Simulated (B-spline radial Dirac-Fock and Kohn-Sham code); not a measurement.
# What relativity does to the binding energies of Db³³⁺

System: the Db³³⁺ ion in the configuration [Xe] 4f14 5d4 (predicted ground configuration).

Both columns are ΔSCF binding energies of the configuration average from a B-spline atomic structure program: non-relativistic Hartree-Fock with a point nucleus, and Dirac-Fock with a finite nucleus and the Coulomb interaction alone, averaged over the two j levels with weights 2j+1.

```csv
shell,Hartree-Fock (eV),Dirac-Fock (eV),shift (eV),shift (%)
1s,133915.0,162960.5,+29045.49,+21.69
2s,24865.2,33113.6,+8248.46,+33.17
2p,24164.7,27054.7,+2889.98,+11.96
3s,7355.2,9533.8,+2178.62,+29.62
3p,7005.0,7854.2,+849.25,+12.12
3d,6357.9,6333.7,-24.25,-0.38
4s,2729.4,3370.8,+641.40,+23.50
4p,2558.5,2805.7,+247.26,+9.66
4d,2240.2,2235.5,-4.69,-0.21
4f,1797.5,1735.5,-62.01,-3.45
5s,1295.5,1503.4,+207.94,+16.05
5p,1212.6,1292.1,+79.57,+6.56
5d,1073.1,1072.9,-0.13,-0.01
```

Relativity binds 1s, 2s, 2p, 3s, 3p, 4s, 4p, 5s, 5p more strongly, among those listed most of all 2s in relative terms, and 3d, 4d, 4f, 5d more weakly, because the contracted s and p shells screen the nucleus better.

Values without a named source are computed, but for edge energies of neutral atoms, which are taken from tables.
